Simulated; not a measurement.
CH₈O₂Si, singlet: at a first-order saddle point.

Input (in.yaml):

```yaml
crystal:
  periodic: [false, false, false]
  atoms:
    - {symbol: Si, position_ang: [0.435391, -0.406214, -0.542559]}
    - {symbol: O, position_ang: [0.751496, 1.179988, 0.452144]}
    - {symbol: H, position_ang: [-0.587269, -0.833844, -1.529778]}
    - {symbol: H, position_ang: [1.114214, -1.446321, 0.263248]}
    - {symbol: O, position_ang: [1.524828, 0.080219, -1.722868]}
    - {symbol: H, position_ang: [-0.230589, 0.773568, 0.793167]}
    - {symbol: C, position_ang: [-1.275089, -0.306200, 0.809849]}
    - {symbol: H, position_ang: [0.702863, 1.986412, -0.074811]}
    - {symbol: H, position_ang: [2.400087, 0.326514, -1.416710]}
    - {symbol: H, position_ang: [-1.318407, -1.398330, 0.814293]}
    - {symbol: H, position_ang: [-2.159392, 0.061984, 0.285013]}
    - {symbol: H, position_ang: [-1.358033, -0.017775, 1.868913]}
basis:
  gaussian: {orbitals: def2-SVP}
correlation: {method: ccsd_t}
```

Command:

```bash
dft run in.yaml --threads 4 --pin off --events-out ev --progress --plain --max-ram 9574MiB
```

What the program printed:

```
Functional definition: HF
  name "HF"
  cite "Fock, Z. Phys. 61, 126 (1930) doi:10.1007/BF01340294"
  parent pbe
  exchange = exact_x
  correlation = 0
984 factors; integrals over basis functions are off by at most 1.2e-3 eV
mean field evaluation 1: about -13081.7145 eV, gradient 4.3e1 eV
mean field evaluation 2: about -13081.7161 eV, gradient 4.3e1 eV
mean field evaluation 4: about -13085.6011 eV, gradient 3.3e0 eV
mean field evaluation 8: about -13085.6369 eV, gradient 1.8e-4 eV
mean field evaluation 16: about -13085.6350 eV, gradient 2.0e-1 eV
mean field -13085.63692068 eV, -480.8882870717 hartree, gradient 1.9e-6 eV, S^2 0.000000; 0 other end points of the search recorded, 0 dependent functions left out
8 core orbitals not correlated: weight in the atoms' cores, before any rotation towards them, 1.000 or more for the frozen orbitals, at most 0.000 for the correlated occupied ones
reference -13085.63692068 eV, -480.8882870717 hartree; 14, 14 occupied and 78, 78 virtual orbitals, 984 factors
second order -18.16930903 eV of doubles, -0.00000000 eV of singles
cycle   1  -18.75860645 eV  change   -5.9e-1 eV  update   9.2e-2
cycle   2  -19.21488726 eV  change   -4.6e-1 eV  update   2.6e-2
cycle   3  -19.31970594 eV  change   -1.0e-1 eV  update   1.3e-2
cycle   4  -19.31541191 eV  change    4.3e-3 eV  update   2.7e-3
cycle   5  -19.31528265 eV  change    1.3e-4 eV  update   1.1e-3
cycle   6  -19.31553954 eV  change   -2.6e-4 eV  update   3.4e-4
cycle   7  -19.31536751 eV  change    1.7e-4 eV  update   1.3e-4
cycle   8  -19.31532302 eV  change    4.4e-5 eV  update   4.1e-5
cycle   9  -19.31532950 eV  change   -6.5e-6 eV  update   1.5e-5
perturbative correction -0.47293429 eV, -0.0173800146 hartree
Total energy: -13105.42518447 eV, -481.6154923532 hartree
```

The lines “mean field evaluation” count trial sets of orbitals through the whole run, from several starts and some on an approximate energy, so they need not fall steadily or lie above the final value.

Hardware: 4 CPU threads of an Intel Xeon, shared host. Wall time about 7 s.
